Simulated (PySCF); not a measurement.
**Static response to an electric field**

Sn(vinyl)(SiH3)3, C2H12Si3Sn.
Cartesian coordinates in Å at the PBE0-D3(BJ)/def2-SVP level; atoms count from 1:
```xyz
18
C2H12Si3Sn angstrom
Sn    -0.120    0.206   -0.107
C     -0.027   -0.121    2.018
C      0.625   -1.147    2.570
H     -0.546    0.592    2.670
H      1.164   -1.894    1.975
H      0.655   -1.293    3.657
Si     2.281    0.306   -1.014
H      3.049   -0.886   -0.535
H      2.980    1.543   -0.546
H      2.276    0.296   -2.509
Si    -1.403    2.374   -0.596
H     -2.801    2.283   -0.073
H     -1.463    2.608   -2.072
H     -0.731    3.547    0.044
Si    -1.320   -1.792   -1.187
H     -0.670   -3.069   -0.756
H     -1.246   -1.704   -2.679
H     -2.759   -1.832   -0.782
```

Level: B3LYP/def2-SVPD (PySCF), static field, nuclei fixed, core orbitals frozen in the response. The polarisability tensor in these axes (au):

```
x   171.42  -5.47   4.27
y    -5.47 175.57  -5.13
z     4.27  -5.13 159.18
```

Task: Give the principal values, the mean and the anisotropy Δα = √{½[(α1 − α2)² + (α2 − α3)² + (α1 − α3)²]}.

Result: Principal values 157.16, 167.67 and 181.34 au; mean 168.72 au = 25.00 Å³ = 27.82 × 10⁻⁴⁰ C²·m²/J; Δα = 21.01 au (12 % of the mean).

Task: What is the dipole moment, and where does it point?

Result: (0.02, -0.01, 0.57) D, 0.57 D in size, pointing from the negative to the positive side. Measured along this direction, the outermost atoms are H17 at the negative end and H6 at the positive end.

Task: Find the Langevin capture rate constant for O2+ (31.990 u) meeting this molecule (239.927 u), k = 2.342 × 10⁻⁹ cm³/s × √(α in Å³ / reduced mass in u).

Result: The reduced mass is 28.23 u, so k = 2.20 × 10⁻⁹ cm³/s. The formula leaves out the permanent dipole, which adds to the capture rate.

Task: Along which axes do the principal values lie, and how far do the nuclei extend along each?

Result: Largest value along (-0.55, 0.78, -0.29), where the nuclei span 6.14 Å; middle along (0.81, 0.59, 0.05), 6.63 Å; least along (-0.21, 0.20, 0.96), 5.91 Å. The strongest response doesn't lie along the longest of the three spans.

Task: Sum over states: ᾱ = Σ f/ω², ω in Eh. What share falls to these 10 lowest TDDFT singlets (eV, f)? 5.55, 0.0790; 5.59, 0.0176; 5.63, 0.0056; 5.76, 0.0024; 5.97, 0.0024; 6.02, 0.0715; 6.05, 0.2421; 6.10, 0.0301; 6.24, 0.0049; 6.28, 0.0358.

Result: They add up to 10.27 au, 6.1 % of the 168.72 au; the largest single term is 4.89 au, from the state at 6.05 eV. Terms in order: 1.90, 0.42, 0.13, 0.05, 0.05, 1.46, 4.89, 0.60, 0.09, 0.67 au. Higher excitations give the rest. The strengths listed sum to 0.491.

One conformer (not necessarily the lowest) at the PBE0-D3(BJ)/def2-SVP geometry, without solvent, vibrations or thermal averaging. Atoms past krypton carry effective core potentials; spin–orbit coupling is left out.

These values come from a run that also computed excited states. On one thread of an Arm Neoverse V1, shared host, this took 99 s wall (with the writing of density and orbital grids) and 1.1 GiB of memory at its peak.
